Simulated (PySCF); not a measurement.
**Two-photon absorption: 2-ethylthiophene (SMILES CCc1cccs1)**

Geometry:
```csv
atom,x (Å),y (Å),z (Å)
C1,-2.224,0.461,0.176
C2,-1.212,-0.507,-0.431
C3,0.213,-0.130,-0.174
C4,1.116,-0.727,0.671
C5,2.380,-0.072,0.699
C6,2.422,1.019,-0.126
S7,0.925,1.251,-0.938
H8,-3.255,0.139,-0.035
H9,-2.095,1.476,-0.232
H10,-2.098,0.525,1.267
H11,-1.385,-0.588,-1.518
H12,-1.367,-1.518,-0.022
H13,0.874,-1.617,1.255
H14,3.227,-0.399,1.305
H15,3.255,1.699,-0.305
```

Method used: TDDFT CAM-B3LYP/aug-cc-pVDZ excited states, vertical, gas phase in PySCF. Geometry: PBE0-D3(BJ)/def2-SVP.

(1) How strongly do the lowest singlets absorb one photon, and two photons of half the energy?

## Answers

(1) δ for parallel linear polarisation; σ at the peak of a Lorentzian of half width 0.1 eV, single beam; Ω is circular over linear.
| state | E (eV) | f | photon λ (nm) | δ (au) | σ (GM) | Ω | main |
| --- | --- | --- | --- | --- | --- | --- | --- |
| S1 | 5.50 | 0.130 | 451 | 15.6 | 0.17 | 1.03 | HOMO→LUMO+2 0.37, HOMO→LUMO 0.30 |
| S2 | 5.83 | 0.003 | 426 | 103 | 1.28 | 1.17 | HOMO→LUMO+1 0.52, HOMO→LUMO 0.36 |
| S3 | 5.84 | 0.082 | 425 | 51.4 | 0.64 | 0.96 | HOMO−1→LUMO+2 0.38, HOMO−1→LUMO 0.18 |
| S4 | 6.02 | 0.006 | 412 | 90.9 | 1.21 | 0.38 | HOMO→LUMO+2 0.21, HOMO→LUMO+5 0.18 |
| S5 | 6.31 | 0.002 | 393 | 66.2 | 0.97 | 1.49 | HOMO−1→LUMO+1 0.23, HOMO−1→LUMO 0.12 |
| S6 | 6.34 | 0.007 | 391 | 84.2 | 1.24 | 0.81 | HOMO−1→LUMO+9 0.15, HOMO−1→LUMO+5 0.14 |

Timing: the PySCF run behind this (15 atoms in its input) needed 55 s on one thread of Intel Xeon Platinum 8488C. The host was shared with other jobs.
